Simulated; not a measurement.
`C[Se]B(C)F` + `[SiH3][SeH]` → `C[Se][Se][SiH3]` + `CBF`  (ligand exchange at the Se–B bond)

Program: an electronic-structure code. Geometries: PBE0-D4/def2-TZVP. ΔE: electronic, gas phase. CCSD(T)/CBS is the MP2 limit (def2-TZVPP, def2-QZVPP) plus CCSD(T) − MP2 in def2-TZVPP, frozen cores. This one scheme is used for every species. For Se outer-core shells are correlated without core-valence functions, which leaves a few kJ/mol of doubt a bond. Scalar relativity is left out up to krypton. Each species was taken in one conformer, which may not be the lowest.

```csv
species,CCSD/def2-SVP energy (Eh)
`C[Se]B(C)F`,-2603.66762
`[SiH3][SeH]`,-2691.10712
`C[Se][Se][SiH3]`,-5130.05261
`CBF`,-164.69717
```

Task: Work out ΔE.

Result: ΔE = (-5130.05261) + (-164.69717) − (-2603.66762) − (-2691.10712) = 0.02496 Eh = +0.68 eV. CCSD(T)/CBS gives +0.54 eV.

Largest T1 diagnostic among the species: 0.012.

The D4 term adds −0.04 eV with B3LYP and −0.02 eV with PBE0; it sums over pairs of atoms, weighted by their polarisabilities, and B3LYP, whose exchange is more repulsive, gets the larger term. At CCSD(T), def2-SVP lies +0.14 eV from the extrapolated value and def2-TZVPP +0.06 eV. Leaving LDA and LC-ωPBE aside and taking each functional with its dispersion term where it has one, the values, not all of them listed here, spread over 0.18 eV, from BLYP-D4 to B97M-V. LDA lies +0.12 eV from PBE without D4.

B3LYP here is the variant with VWN-RPA as its local correlation; programs differ in this.

Wall times of runs on species here (6 to 11 atoms): BLYP-D4/def2-TZVPP single point (4 runs), 0.95 to 3.9 s each; CCSD(T)/def2-SVP single point (4 runs), 0.95 to 19 s each; MP2/def2-QZVPP single point (3 runs), 7.5 to 51 s each; CCSD(T)/def2-TZVPP single point (4 runs), 10 s to 8.1 min each. They ran on 2 to 4 threads of AMD EPYC 7R13 (where recorded). Some hosts were shared, so the times are rough. The program was a development build.
